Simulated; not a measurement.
Consider the ligand exchange at the Si–Cl bond: `S[SiH](Cl)CCl` + NH₃ → `N[SiH](S)CCl` + HCl.

Gas-phase electronic energies from the program, PBE0-D4/def2-TZVP geometries. CCSD(T)/CBS adds triple-zeta CCSD(T) − MP2 to the extrapolated MP2 energy (def2 sets, frozen cores). This one scheme is used for every species. DFT in def2-TZVPP. B3LYP here is the variant with VWN-RPA as its local correlation; programs differ in this. One conformer a species, not always the lowest.

`S[SiH](Cl)CCl`:

Cartesian coordinates in Å:
```
S -1.259 0.295 1.856
Si 0.104 -0.640 0.527
Cl -0.588 -2.549 0.244
C 0.147 0.223 -1.136
Cl 0.795 1.866 -0.869
H -0.643 1.486 1.727
H 1.478 -0.711 1.068
H -0.844 0.316 -1.579
H 0.810 -0.287 -1.837
```

NH₃:

Z-matrix (Å, degrees):
```
N
H 1 1.013
H 1 1.013 2 107.1
H 1 1.013 2 107.1 3 -114.5
```

`N[SiH](S)CCl`:

Z-matrix (Å, degrees):
```
Si
S 1 2.142
C 1 1.882 2 109.0
N 1 1.709 2 118.2 3 -120.9
H 1 1.483 2 103.2 3 118.1
H 2 1.345 1 93.7 3 54.6
Cl 3 1.791 1 109.2 2 -68.8
H 3 1.090 1 111.7 2 173.0
H 3 1.089 1 112.1 2 50.0
H 4 1.009 1 117.9 2 78.8
H 4 1.008 1 119.7 2 -60.9
```

HCl:

Cartesian coordinates in Å:
```
Cl -0.636 -0.038 0.049
H 0.636 0.038 -0.049
```

Task: Is it downhill or uphill in electronic energy at CCSD(T)/CBS, and by how much? (Best estimate.)

Result: the program gave: Uphill: ΔE = +0.41 eV.

Task: What do these levels give: PBE-D4, ωB97X-V, ωB97M-V, B3LYP, HF/def2-TZVPP, SCS-MP2/def2-TZVPP, CCSD/def2-TZVPP, CCSD(T)/def2-TZVPP, HF/def2-QZVPP, HF/CBS(def2), MP2/CBS(def2), CCSD/CBS(def2)? (An estimate is asked.)

Result: The calculation gave: PBE-D4 0.43, ωB97X-V 0.40, ωB97M-V 0.40, B3LYP 0.40, HF/def2-TZVPP 0.40, SCS-MP2/def2-TZVPP 0.40, CCSD/def2-TZVPP 0.37, CCSD(T)/def2-TZVPP 0.37, HF/def2-QZVPP 0.40, HF/CBS(def2) 0.40, MP2/CBS(def2) 0.45, CCSD/CBS(def2) 0.41 eV.

Largest T1 diagnostic among the species: 0.010.

Wall times of runs on species here (2 to 11 atoms): B97M-V/def2-TZVPP single point (3 runs), 0.7 to 12 s each; wB97X-V/def2-TZVPP single point (4 runs), 0.6 to 9.5 s each; wB97M-V/def2-TZVPP single point (4 runs), 0.8 to 15 s each; CCSD(T)/def2-TZVPP single point (4 runs), 0.25 s to 3 min each. They ran on 2 to 4 threads of various AMD EPYC and Arm Neoverse processors (where recorded). Some hosts were shared, so the times are rough. The program was a development build.
